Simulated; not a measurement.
Results of a calculation; reference values are marked as such.
Valence configurations of Bh I (all share [Rn]). Code: a radial shooting solver on a logarithmic mesh with Libxc functionals. Model: scalar-relativistic Kohn-Sham, PBE, spin-unpolarised, spherical densities, finite nucleus; Fermi nuclear charge, rms radius 5.97 fm (estimated from 0.836 A^(1/3) + 0.57 fm). Energies are relative to 5f14 6d5 7s2; eigenvalues in eV.

\begin{tabular}{lrrrrr}
valence & E (eV) & e(5f) & e(6d) & e(7p) & e(7s) \\ \hline
5f14 6d5 7s2 & 0.000 & -36.229 & -4.426 & - & -7.280 \\
5f13 6d6 7s2 & 34.245 & -41.801 & -5.266 & - & -7.495 \\
5f12 6d7 7s2 & 73.250 & -47.424 & -6.104 & - & -7.677 \\
5f14 6d6 7s1 & 2.987 & -35.000 & -3.770 & - & -6.897 \\
5f14 6d4 7s2 7p1 & 4.053 & -39.787 & -7.019 & -2.178 & -9.200 \\
5f13.5 6d5.5 7s2 & 16.531 & -39.009 & -4.846 & - & -7.393 \\
5f12 6d6 7s2 7p1 & 79.223 & -51.381 & -9.105 & -2.197 & -9.827 \\
5f14 6d7 & 6.223 & -33.956 & -3.236 & - & - \\
5f13 6d5 7s2 7p1 & 39.260 & -45.565 & -8.069 & -2.191 & -9.534 \\
5f14 6d3 7s2 7p2 & 9.697 & -43.379 & -9.509 & -3.066 & -10.923 \\
\end{tabular}

NIST lists [Rn] 5f14 6d5 7s2 as the ground configuration; this level of theory agrees among the configurations tried. The energies are those of spherical spin-averaged densities, not of single terms.

Run times: 10 timed runs behind this needed 0.18 to 0.2 s of wall time each (median 0.19 s), on one thread (processor not recorded).
